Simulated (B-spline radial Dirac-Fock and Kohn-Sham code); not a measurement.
Auger decay of the 2s hole in Th⁷⁺

System: thorium as Th⁷⁺, configuration [Xe] 4f14 5d10 6s2 6p3.

Calculated with a B-spline atomic structure program, using a relativistic independent-particle model: LDA orbitals of the hole state, radiative multipoles to third order, Auger rates from the Coulomb interaction with a continuum orbital, Dirac-Fock energies. Kinetic energies are configuration averages from the vacuum level; the two-hole energies are estimated from single-hole states.

```
transition  kinetic energy (eV)  width (meV)  share (%)
   L1-L2N6                301.2          203        1.5
   L1-L2N7                311.2          271        2.0
   L1-L2O1                364.8         78.6        0.6
   L1-L3M4                452.7         3440       25.8
   L1-L3M5                622.0         4270       32.0
   L1-L3N1               2691.0          253        1.9
   L1-L3N2               2847.8          102        0.8
   L1-L3N3               3058.3          127        1.0
   L1-L3N4               3311.3          500        3.8
   L1-L3N5               3351.8          596        4.5
   L1-L3N6               3693.2          352        2.6
   L1-L3N7               3703.3          427        3.2
   L1-L3O1               3757.6         60.1        0.5
   L1-L3O4               3968.0         91.7        0.7
   L1-L3O5               3975.8          108        0.8
   L1-M1M1               9905.0         77.1        0.6
   L1-M1M2              10272.6          161        1.2
   L1-M1M3              11062.8          239        1.8
   L1-M1M4              11606.2          179        1.3
   L1-M1M5              11766.7          217        1.6
   L1-M2M5              12114.1         86.3        0.6
   L1-M4M5              13454.3          298        2.2
   L1-M5M5              13616.6         77.6        0.6
   L1-M1N3              14172.2         60.8        0.5
```

Coster-Kronig rates are the weakest part of this model and often come out 1.5 to 2.5 times too large. The listed channels hold 92 % of the non-radiative rate. Summed by principal shells, of 13.3 eV in all: LLM 57.8 %, LLN 21.2 %, LMM 10.5 %, LMN 4.5 %, LLO 3.9 %, LMO 0.9 %.
